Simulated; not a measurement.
Reactions of `OC[CH2][SnH3]`.

Computed with an electronic-structure code on PBE0-D4/def2-TZVP structures; ΔE is electronic, products minus reactants. CCSD(T)/CBS is the MP2 limit (def2-TZVPP, def2-QZVPP) plus CCSD(T) − MP2 in def2-TZVPP, frozen cores. This one scheme is used for every species. Functionals use def2-TZVPP. def2 core potentials past Kr. For Sn outer-core shells are correlated without core-valence functions, which leaves a few kJ/mol of doubt a bond. Each species was taken in one conformer, which may not be the lowest.

```tsv
reaction	r2SCAN-D4 (kcal/mol)	ωB97X-V (kcal/mol)	CCSD(T)/CBS(def2) (kcal/mol)
`OC[CH2][SnH3]` + CH₄ → `CC[CH2][SnH3]` + H₂O	-6.8	-6.9	-9.2
`OC[CH2][SnH3]` + H₂ → `[CH3][SnH3]` + CH₃OH	-13.2	-13.6	-12.8
`OC[CH2][SnH3]` + `C=C[SiH2]S` → `S[SiH2][SnH3]` + `C=CCCO`	-4.8	-4.0	-2.9
`OC[CH2][SnH3]` + H₂S → `[SH][SnH3]` + `CCO`	-20.8	-19.9	-19.0
`OC[CH2][SnH3]` + `N[SiH2]OCO` → `N[SiH2][O][SnH3]` + `OCCCO`	-17.5	-17.7	-18.4
`OC[CH2][SnH3]` + CH₃OH → `OCCCO` + `[SnH4]`	0.9	0.4	3.3
```

Largest T1 diagnostic: 0.013, for `[SnH4]`.

Wall-clock times of runs on species here (2 to 14 atoms): PBE0-D4/def2-TZVPP single point (17 runs), 0.05 to 4.7 s each; CCSD(T)/def2-TZVPP single point (17 runs), 0.1 s to 6 min each. They ran on 2 to 4 threads of various AMD EPYC and Arm Neoverse processors (where recorded). Some hosts were shared with other jobs. The program was a development build.
